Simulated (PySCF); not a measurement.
Isomers of C6H14O2Si, mass 146.076 u with the commonest isotopes. Method: PBE0/pcSseg-1 in PySCF (dipole) on a GFN2-xTB geometry, gas phase. One conformer each, none proved a minimum here; rigid rotors.

Task: Order these by dipole moment, largest first.
A. `[CH3:1][O:2][SiH:3]([O:4][CH3:5])[CH:6]1[CH2:7][CH2:8][CH2:9]1` with C1–O2–Si3–O4 -51°, O2–Si3–O4–C5 -174°, O2–Si3–C6–C7 -34°, Si3–C6–C7–C8 133°, C6–C7–C8–C9 -12°, C7–C8–C9–C6 12°, Si3–C6–C9–C8 -134°
B. `[CH3:1][CH:2]([CH3:3])[Si:4]([OH:5])([OH:6])[CH:7]1[CH2:8][CH2:9]1` with C1–C2–Si4–O5 175°, C2–Si4–O5–H 62°, C2–Si4–O6–H 156°, C2–Si4–C7–C8 -151°
C. `[CH3:1][CH2:2][C:3](=[O:4])[SiH2:5][O:6][CH:7]([CH3:8])[CH3:9]` with C1–C2–C3–O4 -2°, C2–C3–Si5–O6 -2°, C3–Si5–O6–C7 -179°, Si5–O6–C7–C8 156°

Result: C (3.60 D), B (1.59 D), A (1.14 D).

Task: Order these by rotational constant C, smallest first.
A. `[CH3:1][CH2:2][C:3](=[O:4])[SiH2:5][O:6][CH:7]([CH3:8])[CH3:9]` with C1–C2–C3–O4 -2°, C2–C3–Si5–O6 -2°, C3–Si5–O6–C7 -179°, Si5–O6–C7–C8 156°
B. `[CH3:1][O:2][SiH:3]([O:4][CH3:5])[CH:6]1[CH2:7][CH2:8][CH2:9]1` with C1–O2–Si3–O4 -51°, O2–Si3–O4–C5 -174°, O2–Si3–C6–C7 -34°, Si3–C6–C7–C8 133°, C6–C7–C8–C9 -12°, C7–C8–C9–C6 12°, Si3–C6–C9–C8 -134°
C. `[CH3:1][CH:2]([CH3:3])[Si:4]([OH:5])([OH:6])[CH:7]1[CH2:8][CH2:9]1` with C1–C2–Si4–O5 175°, C2–Si4–O5–H 62°, C2–Si4–O6–H 156°, C2–Si4–C7–C8 -151°

Result: A (568.2 MHz), B (749.0 MHz), C (924.3 MHz).

Task: Order these by rotational constant A, largest first.
A. `[CH3:1][CH2:2][C:3](=[O:4])[SiH2:5][O:6][CH:7]([CH3:8])[CH3:9]` with C1–C2–C3–O4 -2°, C2–C3–Si5–O6 -2°, C3–Si5–O6–C7 -179°, Si5–O6–C7–C8 156°
B. `[CH3:1][O:2][SiH:3]([O:4][CH3:5])[CH:6]1[CH2:7][CH2:8][CH2:9]1` with C1–O2–Si3–O4 -51°, O2–Si3–O4–C5 -174°, O2–Si3–C6–C7 -34°, Si3–C6–C7–C8 133°, C6–C7–C8–C9 -12°, C7–C8–C9–C6 12°, Si3–C6–C9–C8 -134°
C. `[CH3:1][CH:2]([CH3:3])[Si:4]([OH:5])([OH:6])[CH:7]1[CH2:8][CH2:9]1` with C1–C2–Si4–O5 175°, C2–Si4–O5–H 62°, C2–Si4–O6–H 156°, C2–Si4–C7–C8 -151°

Result: A (2376 MHz), B (1734 MHz), C (1657 MHz).

```
              SMILES  point group  Ia (u·Å²)  Ib (u·Å²)  Ic (u·Å²)      κ  μa (D)  μb (D)  μc (D)
CC(C)[Si](O)(O)C1CC1           C1     305.07     467.09     546.78  -0.57    1.06    1.00    0.65
 CCC(=O)[SiH2]OC(C)C           C1     212.72     761.93     889.49  -0.89    3.27    1.51    0.14
   CO[SiH](OC)C1CCC1           C1     291.52     489.61     674.71  -0.42    0.58    0.96    0.18
```

Timing: 3 timed runs behind this (PBE0/pcSseg-1 NMR shielding; inputs of 23 atoms) needed 41 to 57 s of wall time each, on one thread of Arm Neoverse V1 or Arm Neoverse V2. The hosts were shared with other jobs, which can slow a run.
